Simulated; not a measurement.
PBE against PBE0 for [W(O)Cl3]+. Each level is taken at its own relaxed geometries (where no basis is named, def2-TZVP with def2 ECPs; DFT functionals carry a dispersion term only where D3 is named).

The structure compared is the lowest at PBE0 among those that both levels reach and that pass the checks made (modes over 15 cm⁻¹, clear bonding, no singlet with degenerate open orbitals and, where defined, T1 under 0.022 for singlets or 0.03 for open shells and <S²> within 0.1 of the pure value). Its geometry at PBE0:

```xyz
5

W      0.0464    -0.0211    -0.0224
O      1.4298    -0.6503    -0.6916
Cl     0.6109     0.9142     1.8691
Cl    -0.7492     1.4403    -1.4375
Cl    -1.3379    -1.6830     0.2824
```
Charge +1, spin multiplicity 1.

| quantity | PBE | r2SCAN | B3LYP (VWN5) | PBE0 | PBE − PBE0 |
|---|---|---|---|---|---|
| mean Cl–W bond of the singlet (Å) | 2.201 | 2.191 | 2.203 | 2.184 | +0.017 |
| mean O–W bond of the singlet (Å) | 1.686 | 1.674 | 1.673 | 1.661 | +0.025 |
| highest mode of the singlet (cm⁻¹) | 1039 | 1077 | 1080 | 1110 | -71 |
| harmonic zero-point energy of the singlet (kcal/mol) | 4.68 | 4.84 | 4.80 | 4.93 | -0.24 |

Singlets are unrestricted at PBE, r2SCAN, B3LYP (VWN5), PBE0. Only some starts were tried; other isomers or loose complexes may lie lower. Multiplicity 3 is left out (borderline bonding at PBE0). Modes are matched by rank, not by symmetry. 

PBE0 is itself an approximate functional, so these are differences between two approximations. Differences are taken before rounding.
Like structures have the same bonds, angles within 12° and torsions within 30°; open shells and d-metal species must also agree within 0.045 Å and 12 % in the top mode, and such a diatomic may not be both longer by over 0.015 Å and stiffer by over 3 % at one level, to screen out the grossest mismatches of electronic state.
Spin–orbit coupling is left out, which matters for heavy atoms.
Bonds are judged by distance (1.2 times the sum of covalent radii, 1.32 for bridging hydrogen, 1.5 where pieces are held stiffly; atoms across a flat four-ring of two O, N, S or halogen bridges, and doubly bridged s-block atoms, are not joined).
